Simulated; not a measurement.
A set of 12 reactions (atomization), with CCSD(T)/CBS values in kJ/mol:

| reaction | ΔE |
| --- | --- |
| `[SiH3]N[SiH2]S` → 7 H• + N• + S• + 2 Si• | 3470.3 |
| `Cl[CH]1[Zn][GeH2]1` → C• + Cl• + Ge• + 3 H• + Zn (atom) | 1662.5 |
| `CC(F)[BH][AlH2]` → Al• + B• + 2 C• + F• + 7 H• | 4132.0 |
| `CC(F)(Cl)I` → 2 C• + Cl• + F• + 3 H• + I• | 2743.5 |
| `C=C[CH2][Al]([CH2]C=C)[CH2]C=C` → Al• + 9 C• + 15 H• | 10267.8 |
| `C[N](C)[SnH]([OH])[F]` → 2 C• + F• + 8 H• + N• + O• + Sn• | 4976.1 |
| `N[SiH](O)CCl` → C• + Cl• + 6 H• + N• + O• + Si• | 3962.3 |
| `C#CCC(=O)O` → 4 C• + 4 H• + 2 O• | 4530.9 |
| `C/C=C/C#N` → 4 C• + 5 H• + N• | 4421.8 |
| `CC[B@-]1(C)[Br+][B@-](C)(CC)[Br+]1` → 2 B• + 2 Br• + 6 C• + 16 H• | 9986.8 |
| `O[SiH]1CS[SiH2]1` → C• + 6 H• + O• + S• + 2 Si• | 3847.2 |
| `[NH2][Sn][Br]` → Br• + 2 H• + N• + Sn• | 1474.7 |

Program: an electronic-structure code. Geometries: PBE0-D4/def2-TZVP. ΔE: electronic, gas phase. CCSD(T)/CBS is the MP2 limit (def2-TZVPP, def2-QZVPP) plus CCSD(T) − MP2 in def2-TZVPP, frozen cores. Small cases extrapolate CCSD(T) itself. DFT in def2-TZVPP. No spin–orbit coupling; open shells (•) take unrestricted orbitals. Spin–orbit coupling would lower the free atoms: a little for Al, B, C, Cl, F, O, S, Si; clearly for Br, Ge; strongly for I, Sn. def2 core potentials past Kr. Bonds to Br, Ge, I, Sn, Zn are less sure, by a few kJ/mol each and by 10 to 20 or more in all where they break to atoms, as the def2 sets lack core-valence functions. Scalar relativity is left out up to krypton. Each species was taken in one conformer, which may not be the lowest. Close contacts that the SMILES don't draw, and that count in the energies: Al···F 2.07 Å in `CC(F)[BH][AlH2]`.

Task: Give the mean, mean absolute and largest difference (level minus CCSD(T)/CBS, kJ/mol) for: PBE-D4, r2SCAN-D4, ωB97X-V, ωB97M-V, B2PLYP, PBE0, HF/def2-TZVPP, MP2/def2-TZVPP, SCS-MP2/def2-TZVPP, CCSD/def2-TZVPP, CCSD(T)/def2-TZVPP, HF/def2-QZVPP, MP2/def2-QZVPP, CCSD/CBS(def2). (An estimate is asked.)

Result: the program gave:
| level | mean | mean absolute | largest |
| --- | --- | --- | --- |
| PBE-D4 | 99.3 | 103.5 | 265.0 |
| r2SCAN-D4 | 14.2 | 31.3 | 74.7 |
| ωB97X-V | 5.5 | 12.1 | 26.3 |
| ωB97M-V | 6.8 | 21.3 | 45.0 |
| B2PLYP | -58.1 | 58.1 | -120.1 |
| PBE0 | -10.9 | 38.5 | -79.4 |
| HF/def2-TZVPP | -1279.1 | 1279.1 | -2572.0 |
| MP2/def2-TZVPP | -44.1 | 50.7 | -105.9 |
| SCS-MP2/def2-TZVPP | -74.2 | 74.2 | -146.6 |
| CCSD/def2-TZVPP | -199.6 | 199.6 | -379.6 |
| CCSD(T)/def2-TZVPP | -123.5 | 123.5 | -225.4 |
| HF/def2-QZVPP | -1272.9 | 1272.9 | -2563.0 |
| MP2/def2-QZVPP | 29.0 | 36.9 | 109.5 |
| CCSD/CBS(def2) | -76.8 | 76.8 | -154.2 |

The largest T1 diagnostic in the set is 0.019, for `Cl[CH]1[Zn][GeH2]1` (customary mark 0.02).

CCSD(T)/CBS is a level of theory with its own doubt, and the functionals carry their triple-zeta basis error, so these figures describe this set and don't rank the functionals.

Wall times of runs on species here (5 to 26 atoms): PBE-D4/def2-TZVPP single point (12 runs), 1.9 to 3.4 s each on 2 to 11 threads, plus one NVIDIA H100 GPU for 3 of the runs; r2SCAN-D4/def2-TZVPP single point (12 runs), 2.9 to 6 s each on 2 to 11 threads, plus one NVIDIA H100 GPU for 3 of the runs; wB97X-V/def2-TZVPP single point (12 runs), 3.4 to 8.5 s each on 2 to 11 threads, plus one NVIDIA H100 GPU for 3 of the runs; CCSD(T)/def2-QZVPP single point (2 runs), 11 to 19 s each on one NVIDIA H100 GPU, with 2 threads; PBE0-D4/def2-TZVP relaxation (12 runs), 13 to 68 s each on 2 to 11 threads, plus one NVIDIA H100 GPU for 3 of the runs; PBE0-D4/def2-TZVP vibrational analysis (6 runs), 69 s to 3.3 min each on 2 to 4 threads. They ran on various AMD EPYC, Arm Neoverse and Intel Xeon processors (where recorded). Some hosts and some GPUs were shared with other jobs. The program was a development build.
